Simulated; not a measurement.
A set of 12 reactions (ligand exchange), with CCSD(T)/CBS values in kJ/mol:

```tsv
reaction	ΔE
`B[SiH2]COC` + `OBF` → `B[SiH2]OBF` + `COC`	-100.6
`C[S][GeH2][SiH3]` + `F[SiH](F)S` → `F[SiH](F)S[SiH3]` + `C[S][GeH3]`	-42.1
`[SiH3]C1CCC1` + `O[Si](O)(F)Cl` → `O[Si](F)(Cl)O[SiH3]` + `C1CCC1`	-109.9
`CB([SiH3])CF` + H₂S → `CB(S)CF` + SiH₄	-108.9
`N[SiH2][SiH](F)[SiH3]` + `O[AsH2]` → `[SiH3]O[AsH2]` + `N[SiH2][SiH2]F`	-93.9
`[Cl][In]([Cl])[GeH3]` + `N=C=O` → `O=C=[N][In]([Cl])[Cl]` + GeH₄	17.5
`BCC1CO1` + `C[SiH](O)F` → `BO[SiH](C)F` + `CC1CO1`	-137.0
`CCS[SiH2]C` + HCl → `CCS[SiH2]Cl` + CH₄	-105.4
`FB(F)S` + `CC(=O)O` → `CC(=O)OB(F)F` + H₂S	-28.3
`C[Si](O)(F)[AlH][OH]` + HCl → `C[Si](O)(F)Cl` + `[OH][AlH2]`	-130.3
`FB(F)N[SiH3]` + `OB(Cl)Cl` → `[SiH3]OB(Cl)Cl` + `NB(F)F`	-45.0
`[SiH3]B[CH2][SnH3]` + `C=N` → `C=NB[SiH3]` + `[CH3][SnH3]`	-84.5
```

Program: an electronic-structure code. Geometries: PBE0-D4/def2-TZVP. ΔE: electronic, gas phase. CBS: MP2 limit from def2 TZ/QZ plus the TZ coupled-cluster correction, frozen cores. This one scheme is used for every species. DFT in def2-TZVPP. B3LYP here is the variant with VWN-RPA as its local correlation; programs differ in this. def2 core potentials past Kr. For As, Ge, In, Sn outer-core shells are correlated without core-valence functions, which leaves a few kJ/mol of doubt a bond. Scalar relativity is left out up to krypton. Each species was taken in one conformer, which may not be the lowest.

Give the mean, mean absolute and largest difference (level minus CCSD(T)/CBS, kJ/mol) for: r2SCAN-D4, B3LYP-D4, ωB97X-V, ωB97M-V, B2PLYP, PBE, r2SCAN, PBE0, CCSD/def2-TZVPP, CCSD(T)/def2-TZVPP, HF/def2-QZVPP, MP2/def2-QZVPP, MP2/CBS(def2), CCSD/CBS(def2). (Best estimate.)

The program gave:
| level | mean | mean absolute | largest |
| --- | --- | --- | --- |
| r2SCAN-D4 | -0.1 | 5.2 | -21.6 |
| B3LYP-D4 | -1.7 | 4.6 | -21.5 |
| ωB97X-V | -0.2 | 1.8 | -8.5 |
| ωB97M-V | -1.0 | 2.9 | -8.5 |
| B2PLYP | -3.8 | 4.6 | -19.1 |
| PBE | 8.5 | 13.1 | 28.9 |
| r2SCAN | -0.3 | 5.4 | -22.9 |
| PBE0 | 4.9 | 8.1 | -18.9 |
| CCSD/def2-TZVPP | -1.7 | 2.8 | -5.4 |
| CCSD(T)/def2-TZVPP | -0.3 | 1.9 | -4.7 |
| HF/def2-QZVPP | -15.7 | 15.7 | -30.4 |
| MP2/def2-QZVPP | -3.5 | 4.0 | -10.5 |
| MP2/CBS(def2) | -3.0 | 4.3 | -11.1 |
| CCSD/CBS(def2) | -1.3 | 1.7 | -4.3 |

The largest T1 diagnostic in the set is 0.018, for `N=C=O` (customary mark 0.02).

CCSD(T)/CBS is a level of theory with its own doubt, and the functionals carry their triple-zeta basis error, so these figures describe this set and don't rank the functionals.

Wall-clock times of runs on species here (2 to 15 atoms): PBE0-D4/def2-TZVPP single point (46 runs), 0.2 to 5.5 s each on 2 to 4 threads, plus one NVIDIA H100 GPU for 3 of the runs; B97M-V/def2-TZVPP single point (33 runs), 0.55 to 17 s each on 2 to 4 threads; MP2/def2-QZVPP single point (34 runs), 2.7 to 46 s each on 2 to 4 threads, plus one NVIDIA H100 GPU for 3 of the runs; PBE0-D4/def2-TZVP vibrational analysis (33 runs), 1.5 s to 5.5 min each on 2 to 4 threads. They ran on various AMD EPYC, Arm Neoverse and Intel Xeon processors (where recorded). Some hosts and some GPUs were shared, so the times are rough. The program was a development build.
